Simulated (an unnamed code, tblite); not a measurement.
Forces on cyclo-(Cl2SnNMe)2 (C2H6Cl4N2Sn2) at its r2SCAN-D4/def2-SVP geometry. Charge 0, multiplicity 1.

In the def2 sets Sn takes a core potential; there is no spin–orbit coupling. The xTB rows come from tblite. Single mean-field runs in def2-TZVP are fitted with def2-universal-jkfit.

GFN2-xTB (tblite), largest force 1.18 eV/Å:

```xyz
16
positions Å, forces eV/Å
Sn    0.086   -1.415   -0.521    0.092   -1.002   -0.625
Cl    0.386   -1.864   -2.809   -0.043    0.138    0.316
Cl   -0.018   -3.522    0.494    0.009    0.619   -0.134
N    -1.383   -0.097    0.012   -1.126   -0.172    0.233
C    -2.779   -0.030   -0.372   -0.214    0.056   -0.169
Sn   -0.099    1.366    0.637   -0.051    1.152    0.271
Cl   -0.392    2.108    2.837    0.073   -0.336   -0.531
Cl    0.040    3.330   -0.647   -0.012   -0.324    0.124
N     1.338   -0.061    0.361    1.040   -0.144    0.513
C     2.783    0.045    0.336    0.246    0.063   -0.113
H    -2.948    0.380   -1.385    0.184   -0.120    0.317
H    -3.237   -1.033   -0.334    0.338    0.235    0.002
H    -3.345    0.593    0.342    0.361   -0.128   -0.149
H     3.136    0.682    1.165   -0.310   -0.137   -0.234
H     3.245   -0.945    0.490   -0.335    0.226   -0.084
H     3.187    0.463   -0.606   -0.254   -0.126    0.262
```

PBE-D4/def2-TZVP (unnamed code), largest force 0.26 eV/Å:

```
Sn 0.006 -0.005 -0.048
Cl -0.013 0.009 0.101
Cl 0.006 0.124 -0.058
N 0.195 -0.040 0.125
C -0.234 0.026 -0.100
Sn 0.003 0.038 -0.031
Cl 0.017 -0.045 -0.128
Cl -0.007 -0.079 0.064
N -0.219 -0.045 0.075
C 0.251 0.034 -0.040
H 0.030 -0.027 0.070
H 0.045 0.042 -0.003
H 0.048 -0.022 -0.030
H -0.039 -0.023 -0.041
H -0.044 0.040 -0.015
H -0.045 -0.028 0.060
```

PBE0-D4/def2-TZVP (unnamed code), largest force 0.61 eV/Å:

```
Sn -0.016 0.172 0.103
Cl -0.072 0.105 0.547
Cl 0.026 0.502 -0.251
N 0.604 0.042 -0.006
C -0.255 0.008 -0.060
Sn 0.009 -0.194 -0.050
Cl 0.070 -0.170 -0.531
Cl -0.034 -0.467 0.309
N -0.584 0.027 -0.158
C 0.263 0.016 0.005
H 0.099 -0.123 0.311
H 0.155 0.274 -0.013
H 0.184 -0.165 -0.196
H -0.125 -0.169 -0.234
H -0.155 0.269 -0.052
H -0.169 -0.126 0.277
```

Wall times with 16 atoms in the input: PBE0-D4/def2-TZVP single point in the unnamed code, 4.9 s on one NVIDIA H100 GPU, with 2 threads; PBE-D4/def2-TZVP single point in the unnamed code, 6.5 s on one NVIDIA H100 GPU, with 2 threads. They ran on 2 threads of AMD EPYC 7R13, plus one NVIDIA H100 GPU. Each time covers all that its run computed. The hosts and some GPUs were shared, so the times are rough. The unnamed code was a development build.
